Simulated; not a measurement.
Cm II, 95 electrons, occupied as [Rn] 5f7 7s2. All-electron calculation, Dirac Kohn-Sham, BLYP, spin-unpolarised, spherical densities, point nucleus; open shells fill j = l - 1/2 first. Program: a radial shooting solver on a logarithmic mesh with Libxc functionals.

Normalised radial functions P(r) = r R(r) (large component), r in bohr:

r            6p1/2
0.000616    0.0095
0.0008415   0.0123
0.001159    0.0162
0.001583    0.0214
0.00218     0.0288
0.002979    0.0389
0.004102    0.0532
0.005604    0.0724
0.007717    0.0983
0.01054     0.1292
0.01452     0.1622
0.01999     0.1848
0.02732     0.1759
0.03762     0.1075
0.05139    -0.0286
0.07077    -0.1934
0.09669    -0.2532
0.1332     -0.0790
0.1819      0.2403
0.2505      0.3374
0.3422     -0.0407
0.4713     -0.4950
0.6439     -0.3225
0.8867      0.4246
1.211       0.9406
1.668       0.8444
2.279       0.4437
3.138       0.1354
4.288       0.0233
5.905       0.0017
8.067       0.0000
11.11       0.0000

6p1/2: eigenvalue -42.384 eV, 4 radial nodes at r = 0.0486, 0.144, 0.334, 0.748 bohr, <r> = 1.50 bohr, 90 % of the charge inside 2.16 bohr.

Timing: the calculation behind this took 0.19 s on one thread (processor not recorded).
